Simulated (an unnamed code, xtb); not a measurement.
## Relative energy of two structures of CH7BGaN

Structure a: `CB[NH][GaH2]`, a singlet. Structure b: a singlet given by its coordinates. Both are isolated molecules in the gas phase, relaxed with B3LYP-D3(BJ)/def2-SVP; the shapes shown needn't be the lowest conformers.

a (Å):

```yaml
atoms:
  - { symbol: C, position_ang: [0.4248, -0.4206, -0.3306] }
  - { symbol: B, position_ang: [0.4923, 1.1233, -0.0240] }
  - { symbol: Ga, position_ang: [-1.8898, 1.2069, 1.7800] }
  - { symbol: N, position_ang: [-0.4159, 1.8119, 0.8176] }
  - { symbol: H, position_ang: [-0.3949, -0.9690, 0.1581] }
  - { symbol: H, position_ang: [1.3792, -0.8970, -0.0410] }
  - { symbol: H, position_ang: [0.3427, -0.5777, -1.4215] }
  - { symbol: H, position_ang: [1.3787, 1.7800, -0.5374] }
  - { symbol: H, position_ang: [-0.2339, 2.8094, 0.9130] }
  - { symbol: H, position_ang: [-2.2805, -0.3025, 1.7177] }
  - { symbol: H, position_ang: [-2.6346, 2.3174, 2.5986] }
```

b (Å):

```xyz
11

C    -0.2949    1.0769   -1.7176
B    -0.4416    0.0770   -0.4767
Ga   -0.7033   -1.2713    1.4100
N    -0.0571   -1.4304   -0.6544
H    -0.5979    2.1048   -1.4590
H    -0.9191    0.7561   -2.5710
H     0.7486    1.1235   -2.0778
H    -1.6225    0.0306   -0.0041
H     0.2284    0.4382    0.5433
H    -0.6239   -1.9428   -1.3296
H     0.9243   -1.6019   -0.8713
```

Close contacts (Å): C1–B2 1.60, B2–Ga3 2.33, B2–N4 1.57, Ga3–N4 2.17, C1–H5 1.10, C1–H6 1.10, C1–H7 1.10, B2–H8 1.27, B2–H9 1.27, Ga3–H8 2.13, Ga3–H9 2.13, N4–H10 1.02, N4–H11 1.02.

Problem. Estimate E(b) − E(a) at the level CCSD(T)/def2-SVP + ΔMP2/def2-TZVPP.

Solution. Calculated at CCSD(T)/def2-SVP + ΔMP2/def2-TZVPP: E(b) − E(a) = +2.6 kcal/mol, so structure a lies lower.

The same difference at several levels:

```tsv
level	geometry	E(b) − E(a) (kcal/mol)	departure from the last row (kcal/mol)	job, with rough time for the two
B3LYP-D3(BJ)/def2-SVP	B3LYP-D3(BJ)/def2-SVP	−0.7	−3.3	optimisation, 26 s
HF/def2-SVP	B3LYP-D3(BJ)/def2-SVP	+14.5	+11.9	part of the CCSD(T) run
MP2/def2-SVP	B3LYP-D3(BJ)/def2-SVP	+7.3	+4.7	part of the CCSD(T) run
CCSD(T)/def2-SVP	B3LYP-D3(BJ)/def2-SVP	+4.4	+1.8	single point
CCSD(T)/def2-SVP + ΔMP2/def2-TZVPP	B3LYP-D3(BJ)/def2-SVP	+2.6		single point, 19 s
```

B3LYP-D3(BJ)/def2-SVP puts the two in the other order. The largest departure from CCSD(T)/def2-SVP + ΔMP2/def2-TZVPP is that of HF/def2-SVP, 11.9 kcal/mol. Levels run at GFN2-xTB geometries aren't shown. The last row adds to CCSD(T) the change of the MP2 difference between the two basis sets, here −1.8 kcal/mol.

With harmonic frequencies from B3LYP-D3(BJ)/def2-SVP (ideal gas, rigid rotor, one conformer each, 298.15 K, 1 atm): the zero-point term adds +4.0 kcal/mol; ΔH is +6.2 and ΔG +7.0 kcal/mol.

The correlated steps freeze 12 core orbitals; the filled d shell of Ga is correlated, in a basis made for valence electrons. Run with the unnamed code; the last row on 2 threads of Intel(R) Xeon(R) 6975P-C (Granite Rapids) on a shared host.
